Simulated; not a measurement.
Species: C3H6Si, SMILES `[SiH2]=C1CC1` (charge 0, multiplicity 1).

**Question.** Give a relaxed geometry from PBE-D3(BJ)/def2-TZVP.

**Answer.** the end point of this relaxation (outside a Z-matrix the atoms follow the SMILES, hydrogens last).
Z-matrix (Å, degrees):
```
C
C 1 1.4811
H 2 1.0932 1 118.27
H 2 1.0932 3 114.10 1 146.07
C 1 1.4811 2 61.52 3 -107.67
H 5 1.0932 1 118.27 2 -107.67
H 5 1.0932 6 114.10 1 146.06
Si 1 1.7002 2 149.24 3 72.36
H 8 1.4864 1 121.86 2 179.97
H 8 1.4864 9 116.28 1 -179.99
```
